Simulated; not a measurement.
The gradient vanishes at this geometry of SiH(CH3)3 (point group Cs).

```xyz
14

Si    -0.0356     0.0000     0.4838
H     -0.1587     0.0000     1.9822
C      1.8026     0.0000     0.0153
H      2.4448     0.0000     0.9072
H      2.0622    -0.8874    -0.5805
H      2.0622     0.8874    -0.5805
C     -0.8888     1.5485    -0.1743
H     -0.8305     1.5944    -1.2727
H     -1.9518     1.5691     0.1081
H     -0.4177     2.4589     0.2252
C     -0.8888    -1.5485    -0.1743
H     -0.8305    -1.5944    -1.2727
H     -0.4177    -2.4589     0.2252
H     -1.9518    -1.5691     0.1081
```
Charge 0, spin multiplicity 1.

Question: Minimum or saddle, according to PBE/def2-TZVP, restricted?

Answer: First-order saddle, 153i cm⁻¹. Modes (cm⁻¹): 153i, 158, 168, 198, 206, 239 (the lowest ones). The lowest imaginary mode moves mainly H4, H5, H6. Stepping along it and relaxing lowers the energy by 0.059 eV: the bonds are kept, in a shape that is tetrahedral (that point against this one: another conformation, C–Si–C–H torsions 59° against 1/58/59°), and the point group is then C3v (minimum).
